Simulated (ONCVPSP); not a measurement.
PBE ONCV dataset for Cs (Z = 55), fully relativistic all-electron reference.

caesium (Cs), optimised norm-conserving Vanderbilt (ONCV), made with ONCVPSP 4.0.1 (PBE, fully relativistic). Core [Kr] 4d10, reference 5s2 5p6 (charge +1). Waves: 5s: rc 2.30 bohr, ncon 5, nbas 8, qcut 5.7 1/bohr, 3 projectors, debl 0.7 Ha; 5p: rc 3.05 bohr, ncon 4, nbas 8, qcut 4.7 1/bohr, 2 projectors, debl 2.4 Ha; d scattering state at 0.06 Ha: rc 2.65 bohr, ncon 4, nbas 7, qcut 3.2 1/bohr, 1 projector. Local part: polynomial inside 2.00 bohr (lpopt 4, dvloc0 0 Ha). Core correction: Teter function, fcfact 1.75, rcfact 1.65.

Open shells are filled in proportion to 2j + 1.

All-electron outer shells of the reference configuration (PBE, scalar-relativistic, ld1.x):

```tsv
shell	level (eV)	outermost node (bohr)	outermost maximum (bohr)
5p	-18.67	0.89	1.79
```

(1) Does the generator finish with these settings?

Answers

(1) No. ONCVPSP 4.0.1 stopped with "ERROR pspot: first pseudo wave function has node, program will stop": the optimised pseudo-wave of the first projector has a node, so the radial equation cannot be inverted for a potential. It happened in the s channel.

Run time: the ONCVPSP run behind this lasted 0.34 s of wall time on one thread (processor not recorded).
